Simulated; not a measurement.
Harmonic frequencies (cm⁻¹) at PBE0-D4/def2-TZVP from the program: 43, 65, 122, 135, 188, 283, 358, 410, 430, 493, 510, 520, 643, 678, 733, 774, 800, 864, 883, 894, 934, 940, 1005, 2164, 2208, 2213, 2222, 2240, 2677, 3906.

Each molecule was computed in one conformer, which needn't be the lowest.

**Question.** Which molecule is it?
A. `O[Si@H]1B[Si@@H]1[SiH3]`
B. `[SiH3]N[SiH2][SiH2]Cl`
C. `[AlH2][NH]C#C[SiH3]`
D. `[BH2][SnH2][CH3]`

**Answer.** A.

Wall times of runs on species here: PBE0-D4/def2-TZVP vibrational analysis (4 runs), 77 s to 4 min each. They ran on 2 to 4 threads of Arm Neoverse V1 (where recorded). Some shared hosts; development build.
